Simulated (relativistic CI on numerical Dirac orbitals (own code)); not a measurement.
## What each ingredient does to the levels of Am⁸⁵⁺

Base calculation: Dirac-Coulomb-Breit CI, KLI orbitals optimised for each configuration, a model potential for QED, unscaled Slater integrals.

Configurations in the expansion (outside the closed core 1s2): 2s2 2p6, 2s2 2p5 3s, 2s2 2p5 3p, 2s2 2p5 3d, 2s 2p6 3s, 2s 2p6 3p, 2s 2p6 3d, 2s2 2p5 4s, 2s2 2p5 4p, 2s2 2p5 4d, 2s2 2p5 4f, 2s2 2p4 3s2, 2s2 2p4 3s 3p, 2s2 2p5 5s, 2s2 2p4 3s 3d, 2s2 2p5 5p, 2s2 2p4 3p2, 2s2 2p5 5d, 2s2 2p5 5f, 2s2 2p5 5g, 2s2 2p4 3p 3d, 2s 2p6 4s, 2s 2p6 4p, 2s 2p5 3s2, 2s2 2p4 3d2, 2s 2p6 4d, 2s 2p6 4f, 2s 2p5 3s 3p, 2s 2p5 3s 3d, 2s 2p5 3p2, 2s 2p6 5s, 2s 2p5 3p 3d, 2s 2p6 5p, 2s 2p6 5d, 2s 2p6 5f, 2s 2p6 5g. Levels of other configurations are missing.

Variants: (1) P86 correlation estimate; (2) configuration mixing switched off; (3) non-relativistic limit. Shifts of the energy above 2s2 2p6 1S_0, in eV, for the lowest level and the first level of each name with at least 55 % of one term (blank where a level changes its place among those of its configuration and J or its character, or is not in the variant):

```tsv
Level	Base	Δ(1)	Δ(2)	Δ(3)
2s2 2p6 1S_0	0.0	0.0	0.0	0.0
2s2 2p5 3s 3P°_2	13664.8	+1.2	-0.6	+1229.4
2s2 2p5 3s 1P°_1	13677.4	+1.2	-0.5	
2s2 2p5 3p 3D_3	15176.2	+1.3	-1.0	-125.4
2s2 2p5 3p 1P_1	15177.5	+1.3	-0.6	
2s2 2p5 3p 3P_2	15195.6	+1.3	-1.0	
2s2 2p5 3p 1S_0	15278.3	+1.3	+0.5	
2s2 2p5 3d 3P°_0	15396.2	+1.1	-0.9	-153.2
2s2 2p5 3d 3P°_1	15409.0	+1.1	-1.0	-165.9
2s2 2p5 3d 3F°_4	15674.4	+1.1	-1.4	-416.8
2s2 2p5 3d 3D°_3	15699.1	+1.1	-1.3	
2s2 2p5 3d 1P°_1	15735.9	+1.1	-0.9	
2s2 2p5 3s 3P°_0	18251.8	+1.2	-0.4	-3357.6
2s2 2p5 3s 3P°_1	18254.8	+1.2	-1.0	
2s2 2p5 3p 3D_1	18466.7	+1.3	-1.1	
2s2 2p5 3p 3P_0	18544.9	+1.3	+1.4	
2s 2p6 3s 3S_1	18982.5	+1.3	+0.1	-3576.2
2s 2p6 3s 1S_0	19038.9	+1.3	-1.2	-3602.4
2s 2p6 3p 3P°_1	19211.4	+1.3	-0.4	-3646.6
2s 2p6 3p 3P°_0	19214.0	+1.3	-2.0	-3649.3
2s2 2p5 4s 3P°_2	19845.1	+1.4	-2.2	+245.6
2s2 2p5 4s 1P°_1	19849.6	+1.4	-2.5
```

At this charge energies of transitions that change n are usually good to better than 1 %, and those within a shell (Δn = 0) to a few per cent.

Ionisation energy from one configuration of each of the two ions, the ground ones as tabulated or assumed: base 27098.7 eV. The NIST ASD value (theoretical) is 27110 ± 220 eV.

LS names give the leading component of a level, which can be under half, so a name can repeat, a term be missing and a line seem to break the LS rules.

Run times: 4 timed runs behind this took 1.2 to 4.2 s of wall time each, on one thread (processor not recorded).
